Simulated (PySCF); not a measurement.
Compound: CH₁₃NSi₄.
SMILES with atom numbers: `[NH2:1][CH2:2][SiH2:3][SiH:4]([SiH3:5])[SiH3:6]` (hydrogens: H7, H8 on N1; H9, H10 on C2; H11, H12 on Si3; H13 on Si4; H14, H15, H16 on Si5; H17, H18, H19 on Si6)

Cartesian coordinates in Å at the PBE0-D3(BJ)/def2-SVP level; atoms count from 1:
```
atom  x, y, z in Å
N1    -1.4357    0.7336   -1.0019
C2    -2.0334   -0.0964    0.0352
Si3   -1.0234    0.1328    1.6312
Si4    1.1821   -0.0538    0.8691
Si5    1.3574   -2.1383   -0.1887
Si6    1.5945    1.5966   -0.7467
H7    -1.7752    0.4887   -1.9297
H8    -1.6561    1.7169   -0.8582
H9    -1.9142   -1.1567   -0.2474
H10   -3.1197    0.0565    0.1991
H11   -1.2776    1.4905    2.2152
H12   -1.3962   -0.8930    2.6564
H13    2.1777    0.0210    1.9873
H14    2.7404   -2.3803   -0.7052
H15    0.4106   -2.1700   -1.3480
H16    0.9947   -3.2558    0.7395
H17    1.3992    1.0585   -2.1257
H18    0.7386    2.8067   -0.5437
H19    3.0213    2.0510   -0.6406
```

Method: PBE0-D3(BJ)/def2-SVP geometry optimisation, gas phase in PySCF 2.14.0.

Masses are those of the commonest isotopes; rigid-rotor values at the optimised geometry. The values belong to one conformer with, in the numbering `[NH2:1][CH2:2][SiH2:3][SiH:4]([SiH3:5])[SiH3:6]`, H–N1–C2–Si3 166° and -75°, N1–C2–Si3–Si4 -46°, C2–Si3–Si4–Si5 -57°.

(1) Give the principal moments of inertia and the rotational constants in MHz.

(2) What kind of rotor is it?

(3) What does the inertial defect say?

(4) Give the other two planar moments, Paa and Pbb, and the rms extents of the mass along the axes.

(5) List the rotational levels J(Ka,Kc) to J = 2 (cm⁻¹).

(6) Which types of transition are allowed, and where do some lines up to J = 3 fall?

(7) Estimate the classical rotational partition function at 10 K, 25 K and 100 K.

Results:

(1) Ia = 377.26, Ib = 448.81, Ic = 582.55 u·Å²; 505379 MHz·u·Å²/I gives A = 1340, B = 1126, C = 867.5 MHz.

(2) An asymmetric top; Ray's κ = 0.095.

(3) Not planar: Δ = Ic − Ia − Ib = -243.52 u·Å². For a rigid frame Δ = −2 Σ m c², so Σ m c² = 121.76 u·Å² lies off the ab plane: 27.56 from hydrogen and 94.20 from heavier atoms. The atom farthest from that plane is 2.40 Å away.

(4) Paa = Σ m a² = (Ib + Ic − Ia)/2 = 327.05 and Pbb = Σ m b² = (Ia + Ic − Ib)/2 = 255.50 u·Å². With the mass M = 151.01 u, the rms extents √(P/M) along a, b and c are 1.47, 1.30, 0.90 Å.

(5) Above 0(0,0):
J = 1: 1(0,1) 0.0665, 1(1,1) 0.0736, 1(1,0) 0.0822
J = 2: 2(0,2) 0.1950, 2(1,2) 0.1980, 2(1,1) 0.2239, 2(2,1) 0.2452, 2(2,0) 0.2497
Those of J = 1 are B + C, A + C and A + B.

(6) The dipole components are |μa| = 2.22 D, |μb| = 0.05 D, |μc| = 1.42 D. Intensities carry the squares of the components, which stand as 1.00 : 0.00 : 0.41 (a : b : c). Some lines, for components of 0.1 D or more:

```csv
type,branch,"J(Ka,Kc)",MHz,lower level (cm⁻¹)
a,Q,"3(2,1) ← 3(2,2)",528,0.445
a,Q,"2(1,1) ← 2(1,2)",776,0.198
a,R,"1(0,1) ← 0(0,0)",1994,0.000
a,R,"2(1,2) ← 1(1,1)",3729,0.074
a,R,"2(0,2) ← 1(0,1)",3854,0.066
c,R,"2(1,1) ← 1(0,1)",4718,0.066
c,R,"2(2,0) ← 1(1,0)",5020,0.082
a,R,"3(1,2) ← 2(1,1)",6248,0.224
c,R,"3(1,2) ← 2(0,2)",7112,0.195
c,R,"3(2,2) ← 2(1,2)",7397,0.198
c,R,"3(3,1) ← 2(2,1)",7765,0.245
```

(7) Point group C1, symmetry number σ = 1; q = (√π/σ)·√((kT/h)³/(ABC)), k/h = 20836.6 MHz/K: 4660 at 10 K, 18400 at 25 K, 147000 at 100 K.

Whether it is a minimum is left open (no frequencies). These are rigid-rotor constants of the computed structure; measured ground-state constants (B0) also hold zero-point vibration. A rigid rotor knows nothing of inversion at nitrogen or internal rotation, which can split or shift real lines. Quadrupole hyperfine structure (14N) is left out.

Run time: the PBE0-D3(BJ)/def2-SVP geometry optimisation behind this (19 atoms in its input) took 86 s of wall time on one thread (processor not recorded).
